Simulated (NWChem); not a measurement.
System: AlH$_{3}$O$_{2}$Cl$_{2}$; SMILES of its parts O.[OH][Al]([Cl])[Cl]

```xyz
8

Al    -0.1956     0.0466     0.1849
Cl     0.7891     1.8923    -0.0755
Cl     1.0323    -1.6872     0.0946
O     -1.6298    -0.0163     1.1312
H     -1.7503     0.3394     2.0118
O     -1.2984    -0.3358    -1.3825
H     -2.1721    -0.4200    -0.9586
H     -1.0735    -1.1943    -1.7718
```
Atoms are numbered in this order, from 1.

Program: NWChem. Coordinates come from a PBE0/def2-SVP optimisation. Level r2SCAN/def2-SVP: energy and gradient on several grids; changes count from the extra-fine grid, which is no exact limit either.

Problem. Which is the coarsest grid (coarse; xcoarse; medium; xfine; fine) from which on the energy stays within 50 μHa and each gradient component within 100 μHa/bohr of xfine?

Solution. fine.
| grid | size of the energy change (μHa) | largest change of a gradient component (μHa/bohr) | time, medium = 1 (rough) |
|---|---|---|---|
| xcoarse | 5000 | 4000 | about 1 |
| coarse | 80 | 200 | about 1 |
| medium | 200 | 100 | about 1 |
| fine | < 10 | 40 | about 1 |
| xfine | < 10 | < 30 | 2 |
